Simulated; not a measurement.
Reactions of C4H5BO2S (`OB(O)c1cccs1`).

Program: an electronic-structure code. Geometries: PBE0-D4/def2-TZVP. ΔE: electronic, gas phase. CCSD(T)/CBS adds triple-zeta CCSD(T) − MP2 to the extrapolated MP2 energy (def2 sets, frozen cores). This one scheme is used for every species, atoms too. DFT in def2-TZVPP. B3LYP here is the variant with VWN-RPA as its local correlation; programs differ in this. Open shells (•) are unrestricted, without spin–orbit coupling. Spin–orbit coupling would lower the free atoms: a little for B, C, O, S. Bonds to Se are less sure, by a few kJ/mol each and by 10 to 20 or more in all where they break to atoms, as the def2 sets lack core-valence functions. Scalar relativity is left out up to krypton. One conformer a species, not always the lowest.

```tsv
reaction	B2PLYP (kJ/mol)	PBE-D4 (kJ/mol)	B3LYP-D4 (kJ/mol)
`OB(O)c1cccs1` + `C[SeH]` → `C[Se]B(O)O` + `c1ccsc1`	-22	-22	-18
`OB(O)c1cccs1` + `FC(F)(F)[SeH]` → `OB(O)[Se]C(F)(F)F` + `c1ccsc1`	-24	-25	-23
`OB(O)c1cccs1` + H₂O → `Oc1cccs1` + `OBO`	109	106	109
`OB(O)c1cccs1` + H–F → `OB(O)F` + `c1ccsc1`	-115	-100	-109
`OB(O)c1cccs1` → B• + 4 C• + 5 H• + 2 O• + S•	5988	6273	6031
`OB(O)c1cccs1` + H₂S → `OB(O)S` + `c1ccsc1`	-22	-21	-18
`OB(O)c1cccs1` + `CCO` → `CCOB(O)O` + `c1ccsc1`	-98	-84	-94
`OB(O)c1cccs1` + H–F → `Fc1cccs1` + `OBO`	124	121	123
`OB(O)c1cccs1` + `C=CCO` → `C=CCOB(O)O` + `c1ccsc1`	-92	-78	-89
```

Task: Give the CCSD(T)/CBS values in the same order. (Estimate.)

Result: The calculation gave: -25, -26, 120, -104, 6026, -20, -95, 138, -89 kJ/mol.

Largest T1 diagnostic: 0.014, for B•.

Wall-clock times of runs on species here (2 to 14 atoms): PBE-D4/def2-TZVPP single point (18 runs), 0.2 to 4.5 s each on 2 to 4 threads, plus one NVIDIA H100 GPU for 4 of the runs; PBE0-D4/def2-TZVP vibrational analysis (12 runs), 0.8 s to 4.4 min each on 2 to 4 threads. They ran on various AMD EPYC and Arm Neoverse processors (where recorded). Some hosts and some GPUs were shared, and the program was a development build.
